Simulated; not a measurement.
Results of a calculation; reference values are marked as such.
All-electron atom: Sg3+ in [Hg] 5f14 6p5.75 6d3 6f0.25 (fractional occupations, a model configuration).

Code: a radial shooting solver on a logarithmic mesh with Libxc functionals. Model: scalar-relativistic Kohn-Sham, RPBE, spin-polarised, spherical densities, finite nucleus; open shells are filled with parallel spins first (spin-orbit coupling, left out, can overturn this in heavy ions); Fermi nuclear charge, rms radius 5.97 fm (estimated from 0.836 A^(1/3) + 0.57 fm).

Energy parts (hartree):
total: -40453.1393
kinetic: 51250.0560
electron-nucleus: -105648.7620
Hartree: 14560.0095
exchange-correlation: -614.4429

Orbitals (lengths in bohr, moments of r in powers of bohr; <r^-3> diverges for s and p1/2; r(max) is where P^2 peaks; r(90%) holds 90 % of the orbital's charge):
\begin{tabular}{lrrrrrr}
orbital & occ. & eigenvalue (hartree) & r(max) & <r^4> & r(90%) & <r^-3> \\ \hline
1s up & 1 & -6090.666 & 0.006076 & 8.797e-08 & 0.0205 & - \\
1s down & 1 & -6090.665 & 0.006076 & 8.797e-08 & 0.0205 & - \\
2s up & 1 & -1208.182 & 0.03813 & 0.00001112 & 0.0718 & - \\
2s down & 1 & -1208.179 & 0.03813 & 0.00001112 & 0.0718 & - \\
2p up & 3 & -941.9540 & 0.03432 & 0.00001216 & 0.0734 & 89210 \\
2p down & 3 & -941.9510 & 0.03432 & 0.00001216 & 0.0734 & 89210 \\
3s up & 1 & -319.3050 & 0.1094 & 0.0003926 & 0.174 & - \\
3s down & 1 & -319.3040 & 0.1094 & 0.0003926 & 0.174 & - \\
3p up & 3 & -247.6130 & 0.1161 & 0.0005380 & 0.189 & 22920 \\
3p down & 3 & -247.6119 & 0.1161 & 0.0005380 & 0.189 & 22920 \\
3d up & 5 & -198.8053 & 0.09577 & 0.0004271 & 0.179 & 2179 \\
3d down & 5 & -198.8032 & 0.09577 & 0.0004271 & 0.179 & 2178 \\
4s up & 1 & -88.88033 & 0.2424 & 0.007437 & 0.362 & - \\
4s down & 1 & -88.87769 & 0.2424 & 0.007437 & 0.362 & - \\
4p up & 3 & -65.61727 & 0.2667 & 0.01138 & 0.403 & 6482 \\
4p down & 3 & -65.61485 & 0.2667 & 0.01138 & 0.403 & 6482 \\
4d up & 5 & -47.01444 & 0.2692 & 0.01387 & 0.425 & 576.2 \\
4d down & 5 & -47.01155 & 0.2692 & 0.01387 & 0.425 & 576.2 \\
4f up & 7 & -28.95287 & 0.2283 & 0.01322 & 0.421 & 134.5 \\
4f down & 7 & -28.95017 & 0.2283 & 0.01322 & 0.421 & 134.5 \\
5s up & 1 & -22.37433 & 0.4875 & 0.1138 & 0.712 & - \\
5s down & 1 & -22.36776 & 0.4875 & 0.1139 & 0.712 & - \\
5p up & 3 & -14.77801 & 0.5517 & 0.2006 & 0.821 & 1760 \\
5p down & 3 & -14.77275 & 0.5517 & 0.2006 & 0.821 & 1759 \\
5d up & 5 & -8.20875 & 0.6103 & 0.3661 & 0.957 & 134.4 \\
5d down & 5 & -8.20366 & 0.6104 & 0.3646 & 0.956 & 134.5 \\
6s up & 1 & -4.43867 & 0.9987 & 2.411 & 1.53 & - \\
6s down & 1 & -4.40317 & 0.9959 & 2.345 & 1.52 & - \\
6p up & 3 & -2.59062 & 1.218 & 6.213 & 1.94 & 296.0 \\
6p down & 2.75 & -2.52117 & 1.209 & 6.031 & 1.93 & 305.7 \\
5f up & 7 & -2.19954 & 0.7032 & 1.419 & 1.33 & 19.73 \\
5f down & 7 & -2.18219 & 0.7025 & 1.346 & 1.32 & 19.96 \\
7s up & 0 & -1.15703 & 2.290 & 69.38 & 3.55 & - \\
6d up & 3 & -1.15366 & 1.646 & 28.70 & 2.86 & 12.67 \\
7s down & 0 & -1.08126 & 2.336 & 71.26 & 3.57 & - \\
6d down & 0 & -1.06189 & 1.631 & 30.10 & 2.91 & 12.72 \\
7p up & 0 & -0.77878 & 2.989 & 201.1 & 4.64 & 48.13 \\
7d up & 0 & -0.46771 & 4.438 & 893.3 & 6.76 & 2.344 \\
6f up & 0.25 & -0.40969 & 3.711 & 666.9 & 6.36 & 0.4149 \\
\end{tabular}

The highest occupied level is 6f up at -11.148 eV. The configuration is held as typed, so some empty levels lie below it. The electron density at the nucleus is 2.344e+07 e/bohr^3 (large components only). The density falls to 0.001 e/bohr^3 at r = 3.76 bohr. The spin density at the nucleus is -115.3 e/bohr^3 (1s -1.8, 2s -4.6, 3s 2.6, 4s 3.3, 5s 2.7, 6s -117.4).

The run behind this took 0.4 s on one thread (processor not recorded).
